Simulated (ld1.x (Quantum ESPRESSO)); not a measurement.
Tc: TM pseudisation with PBE, scalar-relativistic reference atom.

The input file (ld1.x (Quantum ESPRESSO) 7.5):

```
&input
   title='Tc', zed=43., rel=1, dft='PBE', iswitch=3,
   config='[Kr] 4d5 4f-2 5s2 5p0',
   nld=4, rlderiv=1.50, eminld=-7.0, emaxld=5.0, deld=0.02
 /
 &inputp
   pseudotype=2, tm=.true., lloc=2,
   nlcc=.true., new_core_ps=.true., rcore=0.70,
   file_pseudopw='Tc.UPF', file_wfcaegen='ae.wfc', file_wfcncgen='nc.wfc', file_beta='beta', file_chi='chi'
 /
4
4S  1  0   2.00   0.00  1.05  1.05  0.0
4P  2  1   6.00   0.00  1.30  1.30  0.0
4F  4  3  -2.00   0.35  1.15  1.15  0.0
4D  3  2   5.00   0.00  1.35  1.35  0.0
 &test
   configts(1)='4s2 4p6 4d5 5s2 5p0'
 /
```

Command:

```bash
ld1.x < Tc.in > Tc.out
```

Output (shortened: banner, matrices, multipoles, cross overlaps and the repeated all-electron block are left out):

```
Program LD1 v.7.5
     --------------------------- All-electron run ----------------------------

     Tc
     scalar relativistic calculation

     atomic number is 43.00
     dft =PBE   lsd =0 sic =0 latt =0  beta=0.20 tr2=1.0E-14
     Exchange-correlation= PBE
                           (   1   4   3   4   0   0   0)
     mesh =1231 r(mesh) = 100.86670 a.u. xmin = -7.00 dx = 0.01250
     1 Ry =  13.60569312 eV, c = 137.03599908

     n l     nl                  e(Ry)          e(Ha)          e(eV)
     1 0     1S 1( 2.00)     -1533.8247      -766.9124    -20868.7484
     2 0     2S 1( 2.00)      -218.8342      -109.4171     -2977.3903
     2 1     2P 1( 6.00)      -195.8504       -97.9252     -2664.6804
     3 0     3S 1( 2.00)       -38.1192       -19.0596      -518.6378
     3 1     3P 1( 6.00)       -30.5742       -15.2871      -415.9830
     4 0     4S 1( 2.00)        -5.3933        -2.6966       -73.3789
     4 1     4P 1( 6.00)        -3.3326        -1.6663       -45.3425
     3 2     3D 1(10.00)       -18.3662        -9.1831      -249.8853
     4 2     4D 1( 5.00)        -0.4896        -0.2448        -6.6620
     5 0     5S 1( 2.00)        -0.3706        -0.1853        -5.0429
     5 1     5P 1( 0.00)        -0.1029        -0.0514        -1.3994

     final scf error:  3.4E-15 reached in  30 iterations

     Etot =   -8571.189731 Ry,   -4285.594865 Ha, -116616.977176 eV

     Ekin =    8850.475970 Ry,    4425.237985 Ha,  120416.860039 eV
     Encl =  -20656.530526 Ry,  -10328.265263 Ha, -281046.415320 eV
     Eh   =    3491.280887 Ry,    1745.640443 Ha,   47501.296354 eV
     Exc  =    -256.416062 Ry,    -128.208031 Ha,   -3488.718250 eV

     normalization and overlap integrals

     s(1S/1S) =  1.000000  <r> =   0.0343  <r2> =    0.0016  r(max) =   0.0224
     s(2S/2S) =  1.000000  <r> =   0.1496  <r2> =    0.0264  r(max) =   0.1257
     s(2P/2P) =  1.000000  <r> =   0.1304  <r2> =    0.0208  r(max) =   0.1004
     s(3S/3S) =  1.000000  <r> =   0.4154  <r2> =    0.1976  r(max) =   0.3730
     s(3P/3P) =  1.000000  <r> =   0.4163  <r2> =    0.2016  r(max) =   0.3638
     s(4S/4S) =  1.000000  <r> =   1.0575  <r2> =    1.2673  r(max) =   0.9525
     s(4P/4P) =  1.000000  <r> =   1.1723  <r2> =    1.5755  r(max) =   1.0266
     s(3D/3D) =  1.000000  <r> =   0.3990  <r2> =    0.1910  r(max) =   0.3131
     s(4D/4D) =  1.000000  <r> =   1.7230  <r2> =    3.6611  r(max) =   1.2697
     s(5S/5S) =  1.000000  <r> =   3.3005  <r2> =   12.5253  r(max) =   2.7218
     s(5P/5P) =  1.000000  <r> =   4.7768  <r2> =   26.9781  r(max) =   3.6741

     ------------------------ End of All-electron run ------------------------

     --------------------- Generating NC pseudopotential ---------------------

      Generating local pot.: lloc=2, matching radius rcloc =   1.3500

      Computing core charge for nlcc:

       r > 0.71 : true rho core
      Core charge pseudized with two Bessel functions
      Integrated core pseudo-charge :  17.24

      Wfc   4S  rcut= 1.040  Using Troullier-Martins method

      Wfc   4P  rcut= 1.302  Using Troullier-Martins method

      Wfc   4F  rcut= 1.149  Using Troullier-Martins method

     ------------------- End of pseudopotential generation -------------------

     Computing logarithmic derivative in   1.50316
     Computing logarithmic derivative in   1.50316
     Computing the partial wave expansion
     R is outside the sphere for l=    0 j= 0.00
     R is outside the sphere for l=    1 j= 0.00
       no projector for channel:   2
     R is outside the sphere for l=    3 j= 0.00

     ---------------------- Testing the pseudopotential ----------------------

     Tc
     scalar relativistic calculation

     atomic number is 43.00   valence charge is 15.00
     dft =PBE   lsd =0 sic =0 latt =0  beta=0.20 tr2=1.0E-14
     mesh =1231 r(mesh) = 100.86670 xmin = -7.00 dx = 0.01250

     n l     nl             e AE (Ry)        e PS (Ry)    De AE-PS (Ry)
     1 0     4S   1( 2.00)       -5.39325       -5.39336        0.00011
     2 1     4P   1( 6.00)       -3.33261       -3.33265        0.00004
     3 2     4D   1( 5.00)       -0.48964       -0.48963       -0.00002
     2 0     5S   1( 2.00)       -0.37064       -0.36928       -0.00137
     3 1     5P   1( 0.00)       -0.10285       -0.10304        0.00019

     eps = 6.3E-16  iter = 13

     Etot =   -8571.189731 Ry,   -4285.594865 Ha, -116616.977176 eV
     Etotps =  -222.066485 Ry,    -111.033243 Ha,   -3021.368452 eV

     Ekin =      53.682869 Ry,      26.841435 Ha,     730.392646 eV
     Encl =    -335.530771 Ry,    -167.765385 Ha,   -4565.128703 eV
     Ehrt =     131.930800 Ry,      65.965400 Ha,    1795.009983 eV
     Ecxc =     -80.714660 Ry,     -40.357330 Ha,   -1098.178893 eV
     (Ecc =     -60.543297 Ry,     -30.271648 Ha,    -823.733515 eV)
     Epseu=       8.565276 Ry,       4.282638 Ha,     116.536515 eV

     ---------------------- End of pseudopotential test ----------------------
```

ld1.x takes every shell without a wave as core, so the model core holds the 5s electrons as well and exchange and correlation see them twice. This cancels in the reference configuration, but the file is broken for other ones, and its errors say nothing about a proper core correction.

Generation and configuration tests took about 1.6 s on one core of a shared server CPU.

Transferability test of the new file with ld1.x, input:

```
&input
   title='Tc', zed=43., rel=1, dft='PBE', iswitch=2,
   config='[Kr] 4d5 4f-2 5s2 5p0'
 /
 &test
   file_pseudo='Tc.UPF', nconf=8,
   configts(1)='4s2 4p6 4d5 5s2 5p0',
   configts(2)='4s2 4p6 4d5 5s1 5p0',
   configts(3)='4s2 4p6 4d5 5s0 5p0',
   configts(4)='4s2 4p6 4d4 5s0 5p0',
   configts(5)='4s2 4p6 4d5 5s1.5 5p0',
   configts(6)='4s2 4p5 4d5 5s2 5p0',
   configts(7)='4s2 4p6 4d5.5 5s1.5 5p0',
   configts(8)='4s1 4p6 4d5 5s2 5p0'
 /
```

```bash
ld1.x < Tc.test.in > Tc.test.out
```

Pseudopotential blocks of its output, shortened (energy terms left out):

```
     ---------------------- Testing the pseudopotential ----------------------

     n l     nl             e AE (Ry)        e PS (Ry)    De AE-PS (Ry)
     1 0     4S   1( 2.00)       -5.39325       -5.39336        0.00011
     2 1     4P   1( 6.00)       -3.33261       -3.33265        0.00004
     3 2     4D   1( 5.00)       -0.48964       -0.48963       -0.00002
     2 0     5S   1( 2.00)       -0.37064       -0.36928       -0.00137
     3 1     5P   1( 0.00)       -0.10285       -0.10304        0.00019

     eps = 6.4E-16  iter = 13

     Etot =   -8571.189731 Ry,   -4285.594865 Ha, -116616.977176 eV
     Etotps =  -222.066485 Ry,    -111.033243 Ha,   -3021.368452 eV

     ---------------------- End of pseudopotential test ----------------------

          ---------------------- Testing the pseudopotential ----------------------

     n l     nl             e AE (Ry)        e PS (Ry)    De AE-PS (Ry)
     1 0     4S   1( 2.00)       -5.94928       -5.95844        0.00916  !
     2 1     4P   1( 6.00)       -3.88973       -3.89836        0.00864  !
     3 2     4D   1( 5.00)       -1.03602       -1.04520        0.00918  !
     2 0     5S   1( 1.00)       -0.83742       -0.85292        0.01550  !
     3 1     5P   1( 0.00)       -0.50476       -0.52385        0.01909  !

     eps = 5.3E-16  iter = 13

     Etot =   -8570.590496 Ry,   -4285.295248 Ha, -116608.824173 eV
     Etotps =  -221.460544 Ry,    -110.730272 Ha,   -3013.124206 eV
     dEtot_ae =       0.599235 Ry
     dEtot_ps =       0.605941 Ry,   Delta E=      -0.006706 Ry

     ---------------------- End of pseudopotential test ----------------------

          ---------------------- Testing the pseudopotential ----------------------

     n l     nl             e AE (Ry)        e PS (Ry)    De AE-PS (Ry)
     1 0     4S   1( 2.00)       -6.58649       -6.60267        0.01619  !
     2 1     4P   1( 6.00)       -4.52668       -4.54218        0.01550  !
     3 2     4D   1( 5.00)       -1.65381       -1.67184        0.01803  !
     2 0     5S   1( 0.00)       -1.35329       -1.38790        0.03461  !
     3 1     5P   1( 0.00)       -0.96265       -1.00644        0.04379  !

     eps = 6.0E-17  iter =  9

     Etot =   -8569.498933 Ry,   -4284.749466 Ha, -116593.972699 eV
     Etotps =  -220.343659 Ry,    -110.171830 Ha,   -2997.928208 eV
     dEtot_ae =       1.690798 Ry
     dEtot_ps =       1.722826 Ry,   Delta E=      -0.032028 Ry

     ---------------------- End of pseudopotential test ----------------------

          ---------------------- Testing the pseudopotential ----------------------

     n l     nl             e AE (Ry)        e PS (Ry)    De AE-PS (Ry)
     1 0     4S   1( 2.00)       -7.61964       -7.63256        0.01292  !
     2 1     4P   1( 6.00)       -5.54023       -5.55333        0.01310  !
     3 2     4D   1( 4.00)       -2.58376       -2.60105        0.01729  !
     2 0     5S   1( 0.00)       -2.04005       -2.08034        0.04028  !
     3 1     5P   1( 0.00)       -1.57145       -1.62583        0.05438  !

     eps = 4.4E-15  iter =  7

     Etot =   -8567.389098 Ry,   -4283.694549 Ha, -116565.266936 eV
     Etotps =  -218.215889 Ry,    -109.107944 Ha,   -2968.978420 eV
     dEtot_ae =       3.800633 Ry
     dEtot_ps =       3.850596 Ry,   Delta E=      -0.049964 Ry

     ---------------------- End of pseudopotential test ----------------------

          ---------------------- Testing the pseudopotential ----------------------

     n l     nl             e AE (Ry)        e PS (Ry)    De AE-PS (Ry)
     1 0     4S   1( 2.00)       -5.66003       -5.66463        0.00460
     2 1     4P   1( 6.00)       -3.60003       -3.60434        0.00431
     3 2     4D   1( 5.00)       -0.75274       -0.75713        0.00440
     2 0     5S   1( 1.50)       -0.59702       -0.60337        0.00635  !
     3 1     5P   1( 0.00)       -0.29492       -0.30362        0.00870  !

     eps = 2.8E-15  iter = 12

     Etot =   -8570.948512 Ry,   -4285.474256 Ha, -116613.695225 eV
     Etotps =  -221.824040 Ry,    -110.912020 Ha,   -3018.069812 eV
     dEtot_ae =       0.241219 Ry
     dEtot_ps =       0.242446 Ry,   Delta E=      -0.001227 Ry

     ---------------------- End of pseudopotential test ----------------------

          ---------------------- Testing the pseudopotential ----------------------

     n l     nl             e AE (Ry)        e PS (Ry)    De AE-PS (Ry)
     1 0     4S   1( 2.00)       -6.35668       -6.36142        0.00475
     2 1     4P   1( 5.00)       -4.26837       -4.27277        0.00440
     3 2     4D   1( 5.00)       -1.31894       -1.32269        0.00374
     2 0     5S   1( 2.00)       -0.94430       -0.94989        0.00559  !
     3 1     5P   1( 0.00)       -0.57350       -0.58380        0.01030  !

     eps = 9.3E-15  iter = 13

     Etot =   -8567.404780 Ry,   -4283.702390 Ha, -116565.480291 eV
     Etotps =  -218.277274 Ry,    -109.138637 Ha,   -2969.813606 eV
     dEtot_ae =       3.784951 Ry
     dEtot_ps =       3.789211 Ry,   Delta E=      -0.004260 Ry

     ---------------------- End of pseudopotential test ----------------------

          ---------------------- Testing the pseudopotential ----------------------

     n l     nl             e AE (Ry)        e PS (Ry)    De AE-PS (Ry)
     1 0     4S   1( 2.00)       -5.27651       -5.27844        0.00192
     2 1     4P   1( 6.00)       -3.22180       -3.22338        0.00158
     3 2     4D   1( 5.50)       -0.40578       -0.40712        0.00135
     2 0     5S   1( 1.50)       -0.33775       -0.33922        0.00147
     3 1     5P   1( 0.00)       -0.08682       -0.08902        0.00220

     eps = 2.9E-15  iter = 15

     Etot =   -8571.236354 Ry,   -4285.618177 Ha, -116617.611511 eV
     Etotps =  -222.113327 Ry,    -111.056664 Ha,   -3022.005772 eV
     dEtot_ae =      -0.046623 Ry
     dEtot_ps =      -0.046842 Ry,   Delta E=       0.000219 Ry

     ---------------------- End of pseudopotential test ----------------------

          ---------------------- Testing the pseudopotential ----------------------

     n l     nl             e AE (Ry)        e PS (Ry)    De AE-PS (Ry)
     1 0     4S   1( 1.00)       -6.39132       -6.39623        0.00491
     2 1     4P   1( 6.00)       -4.29784       -4.30240        0.00456
     3 2     4D   1( 5.00)       -1.33561       -1.33899        0.00338
     2 0     5S   1( 2.00)       -0.94468       -0.95062        0.00594  !
     3 1     5P   1( 0.00)       -0.57331       -0.58401        0.01071  !

     eps = 3.7E-15  iter = 13

     Etot =   -8565.313905 Ry,   -4282.656952 Ha, -116537.032490 eV
     Etotps =  -216.186027 Ry,    -108.093013 Ha,   -2941.360734 eV
     dEtot_ae =       5.875826 Ry
     dEtot_ps =       5.880459 Ry,   Delta E=      -0.004633 Ry

     ---------------------- End of pseudopotential test ----------------------
```
